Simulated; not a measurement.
def2 core potentials replace the inner electrons of Sn.

Cartesian coordinates (Å):
```xyz
34

Sn    -2.2378     0.7564     0.7655
Ge    -0.7046    -0.7046     2.3387
Ge    -0.6508     2.2277    -0.7455
Sn     0.7564    -2.2378     0.7655
Ge     0.7846     0.7846    -2.1220
Ge     2.2277    -0.6509    -0.7455
Ge    -3.6896    -0.8477    -0.7440
Ge    -2.2474    -2.2474    -2.1482
Ge    -0.8478    -3.6896    -0.7440
Sn    -0.7254    -0.7254    -3.6713
Ge     0.7191     0.7190     3.7390
Ge     0.7156     3.7112     0.6502
Sn     2.2409     2.2408     2.2168
Ge     3.7112     0.7156     0.6502
H     -3.2624     1.7985     1.7112
H     -1.6052    -1.6051     3.2453
H     -1.5286     3.0811    -1.7177
H      1.7985    -3.2624     1.7112
H      1.6984     1.6983    -3.0045
H      3.0811    -1.5287    -1.7177
H     -4.6309    -0.0040    -1.6546
H     -4.5877    -1.7490     0.1561
H     -3.1498    -3.1497    -3.0509
H     -0.0040    -4.6309    -1.6546
H     -1.7491    -4.5877     0.1561
H      0.2637    -1.7213    -4.6926
H     -1.7214     0.2637    -4.6926
H     -0.1692     1.6080     4.6604
H      1.6081    -0.1693     4.6604
H     -0.2093     4.6415     1.4904
H      1.6032     4.6184    -0.2533
H      3.2526     3.2526     3.2049
H      4.6415    -0.2093     1.4904
H      4.6184     1.6032    -0.2534
```
Charge 0, multiplicity 1.

What total energy, LUMO, HOMO, HOMO–LUMO gap and dipole moment does PBE0-D3(BJ)/def2-SVP // PBE-D3(BJ)/def2-SVP give?


```
Property                Value
-------------  --------------
total energy   -21634.4162 Ha
LUMO                 -1.11 eV
HOMO                 -6.95 eV
HOMO–LUMO gap         5.84 eV
dipole moment          0.10 D
```
